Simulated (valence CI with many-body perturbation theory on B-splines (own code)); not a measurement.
The numbers below are computed, except where a source is named.
Sg⁺: input, log and results

The program does CI of the valence electrons with many-body perturbation theory for a frozen closed Dirac-Fock core.

Command, and the settings that its task file holds:

```sh
python run_cv.py task.json out
```

```
atom Sg  Z=106  mass_number=269  rms_radius_fm=5.9666
core [Rn] 5f14
valence 6d3 7s3
avg = 1
basis = S
breit = 1
cap = 10000
capref = 1200
cscale = 1
de = 0.0
dress = 0
eps = 2e-08
extrap = 1
h = 0.27
hh = 1
l2 = 3
lcore = 6
maxit = 60
n2 = 5
natural = 1
nlev = 21
nno = [3, 3, 3, 3, 1]
nroot = 26
nsp = [3, 3, 2, 2, 0]
pt2 = 1
qed = 1
rpa = 1
s1 = 1
s2 = 1
s3 = 1
screen = 1
tol = 2e-05
whole = 1
```

(1) What became of the run, and why?

Results:

(1) It gave no result: a shell was given more electrons than it holds. The program said: "a valence shell holds more than 4l+2 electrons".
